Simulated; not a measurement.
C₆H₁₇NW⁺, that is W(NEt)Me4 with one electron fewer. Charge 1, multiplicity 2. Geometry PBE0-D4/def2-SVP, that of the neutral singlet; atoms count from 1.

```xyz
25

W     0.255    0.191   -0.694
N    -1.185   -0.287    0.134
C    -2.301   -0.700    0.908
C    -1.923   -0.928    2.365
H    -3.094    0.068    0.840
H    -2.724   -1.626    0.478
H    -2.803   -1.245    2.944
H    -1.151   -1.708    2.447
H    -1.523   -0.005    2.810
C     1.240    1.491    0.773
H     1.389    1.034    1.760
H     0.676    2.428    0.903
H     2.237    1.755    0.374
C     0.017    2.095   -1.633
H    -0.587    2.836   -1.090
H    -0.547    1.827   -2.554
H     0.966    2.569   -1.934
C     0.757   -1.067   -2.355
H     1.797   -0.944   -2.701
H     0.080   -0.718   -3.164
H     0.563   -2.140   -2.213
C     1.754   -1.059    0.289
H     1.757   -1.002    1.385
H     2.755   -0.758   -0.066
H     1.594   -2.109   -0.006
```

In the def2 sets W takes a core potential; there is no spin–orbit coupling.

(1) Estimate the Mulliken populations from the PBE0/def2-TZVP orbitals of the program.

(2) Where does the spin sit?

(3) And the Mayer bond orders between heavy atoms (over 0.3)?

## Answers

(1) 
```tsv
atom	charge (e)	spin (α − β)	d electrons
W1	0.95	-0.24	3.89
N2	-0.27	0.36	–
C3	-0.11	-0.01	–
C4	-0.36	0.00	–
H5	0.17	0.03	–
H6	0.17	0.03	–
H7	0.17	0.00	–
H8	0.14	0.00	–
H9	0.14	0.00	–
C10	-0.53	0.27	–
H11	0.18	-0.01	–
H12	0.19	0.02	–
H13	0.20	-0.01	–
C14	-0.63	0.14	–
H15	0.20	0.00	–
H16	0.20	0.00	–
H17	0.20	0.00	–
C18	-0.62	0.21	–
H19	0.20	0.00	–
H20	0.20	0.00	–
H21	0.20	0.00	–
C22	-0.56	0.20	–
H23	0.18	-0.01	–
H24	0.20	0.00	–
H25	0.19	0.02	–
```
Mulliken values depend strongly on the basis.

(2) Summed by element: W -0.24, N 0.36, C 0.81, H 0.07, of 1 unpaired in all. Largest on single atoms: N2 0.36, C10 0.27, W1 -0.24.

(3) W1–N2 2.16 (1.73 Å); W1–C10 0.84 (2.19 Å); W1–C14 0.98 (2.14 Å); W1–C18 0.94 (2.14 Å); W1–C22 0.88 (2.19 Å); N2–C3 0.88 (1.42 Å); C3–C4 1.00 (1.52 Å).
